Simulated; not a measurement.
The numbers below are computed, except where a source is named.
Trend from Tl2+ to U2+: ionisation energy by Delta-SCF between NIST ground configurations, and size. Level of theory: non-relativistic Kohn-Sham, r2SCAN, spin-polarised, spherical densities, point nucleus; open shells are filled with parallel spins first (spin-orbit coupling, left out, can overturn this in heavy ions); meta-GGA in the generalised Kohn-Sham scheme (a radial shooting solver on a logarithmic mesh with Libxc functionals).

species       configuration  configuration of the ion  IE (eV)  NIST (eV)       kind  -e(HOMO) (eV)  outermost  <r> outermost (bohr)  r at 0.001 e/bohr^3 (bohr)
Tl2+     [Xe] 4f14 5d10 6s1            [Xe] 4f14 5d10   26.125     29.852       exp.    22.543 (6s)         6s                  2.53                        3.73
Pb2+                   [Hg]        [Xe] 4f14 5d10 6s1   27.844     31.937       exp.    24.119 (6s)         6s                  2.42                        3.89
Bi2+               [Hg] 6p1                      [Hg]   23.185     25.571       exp.    19.530 (6p)         6p                  2.68                        4.08
Po2+               [Hg] 6p2                  [Hg] 6p1   25.997         27  semi-emp.    21.958 (6p)         6p                  2.53                        4.13
At2+               [Hg] 6p3                  [Hg] 6p2   28.534      26.58  semi-emp.    24.208 (6p)         6p                  2.40                        4.11
Rn2+               [Hg] 6p4                  [Hg] 6p3   27.876         29  semi-emp.    23.809 (6p)         6p                  2.31                        4.09
Fr2+               [Hg] 6p5                  [Hg] 6p4   30.801         34  semi-emp.    26.351 (6p)         6p                  2.21                        4.04
Ra2+                   [Rn]                  [Hg] 6p5   33.445         31     theory    28.707 (6p)         6p                  2.12                        3.99
Ac2+               [Rn] 7s1                      [Rn]   15.655      17.44  semi-emp.    13.669 (7s)         7s                  4.10                        4.75
Th2+           [Rn] 5f1 6d1                  [Rn] 5f1   18.531      18.32  semi-emp.    14.790 (6d)         6d                  2.71                        4.09
Pa2+           [Rn] 5f2 6d1                  [Rn] 5f2   18.907       18.6  semi-emp.    15.061 (6d)         6d                  2.65                        4.04
U2+                [Rn] 5f4                  [Rn] 5f3   25.540       19.8       exp.    18.883 (5f)         6p                  1.95                        3.81

Reference values: NIST Atomic Spectra Database (exp. = measured, semi-emp. = semi-empirical, theory = theoretical value adopted there). Relativity is left out here, which matters for elements this heavy. Open shells are spherical and high-spin; term and fine-structure splittings are not resolved.

Cost: 24 timed runs behind this needed 0.27 to 0.33 s of wall time each (median 0.31 s), on one thread (processor not recorded).
